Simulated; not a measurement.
Values are calculated unless marked as measured or tabulated.
The astatine ion At21+, configuration [Kr] 4d10 4f14 5s2 5p2 (the NIST ground configuration). Code: a radial shooting solver on a logarithmic mesh with Libxc functionals. Model: non-relativistic Kohn-Sham, PBE, spin-polarised, spherical densities, point nucleus; open shells are filled with parallel spins first (spin-orbit coupling, left out, can overturn this in heavy ions); relativity is left out, which matters for an element this heavy.

Normalised radial functions P(r) = r R(r), r in bohr:

```
   r/bohr * 4d up, o 4f up, + 5p up (the largest magnitude, 1.76, reaches the edge; | marks zero, & curves that meet)
 0.001717                             &
 0.002236                             &
 0.002911                             &
 0.003791                             &
 0.004936                             &+
 0.006479                             &+
 0.008437                             &+
  0.01099                             & +
  0.01431                             o* +
  0.01863                             o*  +
  0.02426                             o *  +
  0.03184                             o   * +
  0.04146                             o     &
  0.05398                             |o  +     *
  0.07029                             + o          *
  0.09153                        +    |    o          *
   0.1192                     +       |       o      *
   0.1564                      +      |       *     o
   0.2037                        *    |+                  o
   0.2652          *                  |         +             o
   0.3454  *                          |           +            o
   0.4497    *                        |  +                  o
   0.5903              * +            |              o
   0.7686        +             *      |       o
    1.001            +              * |  o
    1.303                     +       *o
    1.697                           + &
     2.21                             &
```

4d up: eigenvalue -972.32 eV, 1 radial node at r = 0.184 bohr, <r> = 0.404 bohr, 90 % of the charge inside 0.597 bohr. 4f up: eigenvalue -692.73 eV, 0 radial nodes, <r> = 0.398 bohr, 90 % of the charge inside 0.617 bohr. 5p up: eigenvalue -532.17 eV, 3 radial nodes at r = 0.0719, 0.201, 0.473 bohr, <r> = 0.820 bohr, 90 % of the charge inside 1.15 bohr.

Cost: the run behind this took 0.27 s on one thread (processor not recorded).
